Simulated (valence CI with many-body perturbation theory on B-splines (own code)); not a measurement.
**Level structure of Fl³¹⁺**

Calculated by valence CI with perturbative core correlation (CI+MBPT): five valence electrons over a frozen Dirac-Fock core [Xe] 4f14 5d10, a basis of 7 s, 7 p, 7 d, 7 f, 4 g, 2 h functions for each j, with the one-electron correlation potential Σ1 (screened to all orders), the two-electron term Σ2, the three-electron term Σ3, Breit, model QED; selected single and double excitations, second order for the rest, scaled by the run's own slope (own B-spline code, finite nucleus).

The last digits are not significant, and no measured levels were compared; by estimate large intervals hold to a few tenths of a per cent, small ones and those within an open d or f shell to about a per cent. Among the levels kept, up to 1100 cm⁻¹ of a level comes from second order outside the variational space, and about a tenth of that is noise between levels of different J, which matters for small intervals. The start configuration was taken from a lighter ion of the sequence.

Levels 136 to 180 of 211, with energies above the lowest level, (5f5/2^5) J=5/2. "Leading %" is the weight of the configuration and term that name the level; weights of strongly mixed levels are sums over their largest components and can fall short. In the jj column 3d3/2^4 stands for four electrons in 3d with j = 3/2. Lifetimes count E1, E2, E3, M1 and M2 decay at the calculated energies, and are blank where another channel may lead or the interval is too uncertain; long ones can be off by a factor of two.

```csv
No.,Configuration,Term,J,E (cm⁻¹),Leading %,Lifetime,Second component,Leading jj
136,5f5,4G°,9/2,232690,28,25.8 μs,21 % 5f5 4I°,5f5/2^2 5f7/2^3 (79 %)
137,5f5,2I°,13/2,232770,34,193 μs,24 % 5f5 2K°,5f5/2^3 5f7/2^2 (81 %)
138,5f4 6s,4L,17/2,233110,51,63.0 μs,28 % 5f4 6s 2L,5f5/2^2 5f7/2^2 6s (97 %)
139,5f5,4F°,5/2,233140,32,5.93 μs,20 % 5f5 4D°,5f5/2^3 5f7/2^2 (68 %)
140,5f5,4F°,9/2,233530,23,54.0 μs,23 % 5f5 4G°,5f5/2^3 5f7/2^2 (76 %)
141,5f5,4P°,1/2,233660,66,26.1 μs,20 % 5f5 4D°,5f5/2^2 5f7/2^3 (92 %)
142,5f4 6s,4H,11/2,234420,42,10.7 μs,29 % 5f4 6s 4I,5f5/2^2 5f7/2^2 6s (91 %)
143,5f4 6s,4I,13/2,236220,47,25.6 μs,24 % 5f4 6s 4H,5f5/2^2 5f7/2^2 6s (96 %)
144,5f5,4K°,15/2,236720,46,33.1 μs,17 % 5f5 2K°,5f5/2^2 5f7/2^3 (74 %)
145,5f3 6s2,2G°,9/2,236940,30,7.00 μs,23 % 5f3 6s2 4I°,5f5/2^2 5f7/2 6s^2 (82 %)
146,5f5,4M°,21/2,237270,52,132 μs,47 % 5f5 2O°,5f5/2^2 5f7/2^3 (96 %)
147,5f4 6s,4F,3/2,237290,35,2.95 μs,29 % 5f4 6s 4P,5f5/2^2 5f7/2^2 6s (98 %)
148,5f4 6s,4F,7/2,237890,36,4.09 μs,25 % 5f4 6s 4D,5f5/2^2 5f7/2^2 6s (83 %)
149,5f5,4L°,19/2,237960,52,83.8 μs,33 % 5f5 2N°,5f5/2^2 5f7/2^3 (98 %)
150,5f5,4D°,3/2,238200,27,2.32 μs,20 % 5f5 2P°,5f5/2^3 5f7/2^2 (61 %)
151,5f4 6s,2L,15/2,239120,47,6.53 μs,25 % 5f4 6s 4L,5f5/2^2 5f7/2^2 6s (93 %)
152,5f5,4G°,11/2,239330,27,32.7 μs,18 % 5f5 6F°,5f5/2^2 5f7/2^3 (70 %)
153,5f5,4G°,5/2,241710,24,13.0 μs,14 % 5f5 2F°,5f5/2^2 5f7/2^3 (80 %)
154,5f5,4H°,7/2,241820,24,6.60 μs,24 % 5f5 4F°,5f5/2^2 5f7/2^3 (63 %)
155,5f4 6s,4S,3/2,242350,36,2.00 μs,29 % 5f4 6s 4F,5f5/2^2 5f7/2^2 6s (92 %)
156,5f4 6s,2L,17/2,242480,33,33.7 μs,30 % 5f4 6s 2M,5f5/2^2 5f7/2^2 6s (95 %)
157,5f5,4H°,13/2,242700,38,47.3 μs,36 % 5f5 2K°,5f5/2^2 5f7/2^3 (90 %)
158,5f3 6s2,4S°,3/2,242970,24,11.3 μs,16 % 5f3 6s2 2P°,5f5/2^2 5f7/2 6s^2 (55 %)
159,5f5,4D°,1/2,243310,54,3.07 μs,25 % 5f5 2P°,5f5/2^3 5f7/2^2 (68 %)
160,5f4 6s,2H,9/2,243330,24,3.06 μs,14 % 5f4 6s 4G,5f5/2^2 5f7/2^2 6s (77 %)
161,5f5,4K°,11/2,243750,24,29.2 μs,19 % 5f5 4G°,5f5/2^2 5f7/2^3 (85 %)
162,5f5,2M°,17/2,243780,41,119 μs,37 % 5f5 2L°,5f5/2^2 5f7/2^3 (94 %)
163,5f4 6s,4F,5/2,244070,29,2.12 μs,24 % 5f4 6s 4G,5f5/2^2 5f7/2^2 6s (96 %)
164,5f4 6s,2P,1/2,244310,52,1.39 μs,21 % 5f4 6s 4P,5f5/2^2 5f7/2^2 6s (93 %)
165,5f4 6s,4I,9/2,244670,24,5.98 μs,18 % 5f4 6s 4H,5f5/2^2 5f7/2^2 6s (95 %)
166,5f4 6s,2F,7/2,245070,26,2.49 μs,16 % 5f4 6s 4F,5f5/2^2 5f7/2^2 6s (90 %)
167,5f4 6s,2I,13/2,245290,23,3.21 μs,22 % 5f4 6s 4H,5f5/2^2 5f7/2^2 6s (84 %)
168,5f5,2G°,7/2,245460,22,934 ns,20 % 5f5 2F°,5f5/2^3 5f7/2^2 (40 %)
169,5f4 6s,4I,15/2,245590,38,6.04 μs,22 % 5f4 6s 2L,5f5/2^2 5f7/2^2 6s (97 %)
170,5f4 6s,2I,11/2,245590,28,9.36 μs,15 % 5f4 6s 2H,5f5/2^2 5f7/2^2 6s (86 %)
171,5f5,4D°,7/2,247190,31,17.3 μs,23 % 5f5 4F°,5f5/2^2 5f7/2^3 (61 %)
172,5f3 6s2,4F°,5/2,247390,42,4.22 μs,14 % 5f3 6s2 2D°,5f5/2^2 5f7/2 6s^2 (68 %)
173,5f3 6s2,2K°,13/2,247420,46,30.3 μs,26 % 5f3 6s2 4I°,5f5/2^2 5f7/2 6s^2 (77 %)
174,5f5,2H°,11/2,249010,39,28.9 μs,22 % 5f5 4I°,5f5/2^2 5f7/2^3 (91 %)
175,5f4 6s,4G,5/2,249430,24,3.72 μs,20 % 5f4 6s 4F,5f5/2^2 5f7/2^2 6s (93 %)
176,5f4 6s,4H,9/2,250140,25,8.50 μs,24 % 5f4 6s 4F,5f5/2^2 5f7/2^2 6s (94 %)
177,5f4 6s,2K,13/2,250350,27,4.51 μs,19 % 5f4 6s 2I,5f5/2^2 5f7/2^2 6s (95 %)
178,5f4 6s,4G,7/2,250460,26,2.35 μs,14 % 5f4 6s 4H,5f5/2^2 5f7/2^2 6s (91 %)
179,5f5,2L°,15/2,250470,36,10.4 μs,32 % 5f5 4I°,5f5/2^2 5f7/2^3 (84 %)
180,5f4 6s,4M,21/2,251330,53,13.6 μs,46 % 5f4 6s 2N,5f5/2^2 5f7/2^2 6s (93 %)
```

Where two levels of one J and parity lie close, their mixing, g and order are uncertain.

Timing: the run behind this needed 20 min (wall time) on one thread of Intel Xeon at 2.3 GHz. The host was shared, so the time is rough.
